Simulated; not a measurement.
Reactions of C2H7GaO2 (`C[CH2][Ga]([OH])[OH]`).

Computed with an electronic-structure code on PBE0-D4/def2-TZVP structures; ΔE is electronic, products minus reactants. CBS: MP2 limit from def2 TZ/QZ plus the TZ coupled-cluster correction, frozen cores. This one scheme is used for every species. Functionals use def2-TZVPP. For Ga, Ge outer-core shells are correlated without core-valence functions, which leaves a few kJ/mol of doubt a bond. Scalar relativity is left out up to krypton. One conformer a species, not always the lowest.

```json
{"reaction": "`C[CH2][Ga]([OH])[OH]` + `[OH][Al]([OH])[F]` → `C[O][Al]([OH])[F]` + `[CH3][Ga]([OH])[OH]`", "ωB97M-V (kJ/mol)": "43", "MP2/CBS(def2) (kJ/mol)": "54", "CCSD(T)/CBS(def2) (kJ/mol)": "49"}
{"reaction": "`C[CH2][Ga]([OH])[OH]` + `CB(O)F` → `CCOB(C)F` + `[OH][GaH][OH]`", "ωB97M-V (kJ/mol)": "60", "MP2/CBS(def2) (kJ/mol)": "78", "CCSD(T)/CBS(def2) (kJ/mol)": "70"}
{"reaction": "`C[CH2][Ga]([OH])[OH]` + `NCN` → `CCNCN` + `[OH][GaH][OH]`", "ωB97M-V (kJ/mol)": "47", "MP2/CBS(def2) (kJ/mol)": "58", "CCSD(T)/CBS(def2) (kJ/mol)": "54"}
{"reaction": "`C[CH2][Ga]([OH])[OH]` + `O[SiH2][S][GeH3]` → `CO[SiH2][S][GeH3]` + `[CH3][Ga]([OH])[OH]`", "ωB97M-V (kJ/mol)": "37", "MP2/CBS(def2) (kJ/mol)": "47", "CCSD(T)/CBS(def2) (kJ/mol)": "43"}
{"reaction": "`C[CH2][Ga]([OH])[OH]` + H₂O → `[OH][Ga]([OH])[OH]` + `CC`", "ωB97M-V (kJ/mol)": "-66", "MP2/CBS(def2) (kJ/mol)": "-61", "CCSD(T)/CBS(def2) (kJ/mol)": "-61"}
{"reaction": "`C[CH2][Ga]([OH])[OH]` + HCl → `[OH][Ga]([OH])[Cl]` + `CC`", "ωB97M-V (kJ/mol)": "-127", "MP2/CBS(def2) (kJ/mol)": "-121", "CCSD(T)/CBS(def2) (kJ/mol)": "-120"}
{"reaction": "`C[CH2][Ga]([OH])[OH]` + H₂ → `[OH][GaH][OH]` + `CC`", "ωB97M-V (kJ/mol)": "-39", "MP2/CBS(def2) (kJ/mol)": "-24", "CCSD(T)/CBS(def2) (kJ/mol)": "-30"}
{"reaction": "`C[CH2][Ga]([OH])[OH]` → `[OH][GaH][OH]` + `C=C`", "ωB97M-V (kJ/mol)": "132", "MP2/CBS(def2) (kJ/mol)": "148", "CCSD(T)/CBS(def2) (kJ/mol)": "135"}
```

Largest T1 diagnostic: 0.015, for `[OH][GaH][OH]`.

Wall times of runs on species here (2 to 15 atoms): PBE0-D4/def2-TZVPP single point (18 runs), 0.05 to 4.1 s each on 2 to 4 threads, plus one NVIDIA H100 GPU for 2 of the runs; PBE0-D4/def2-TZVP vibrational analysis (14 runs), 0.15 s to 4 min each on 2 to 4 threads. They ran on various AMD EPYC, Arm Neoverse and Intel Xeon processors (where recorded). Some hosts and some GPUs were shared, and the program was a development build.
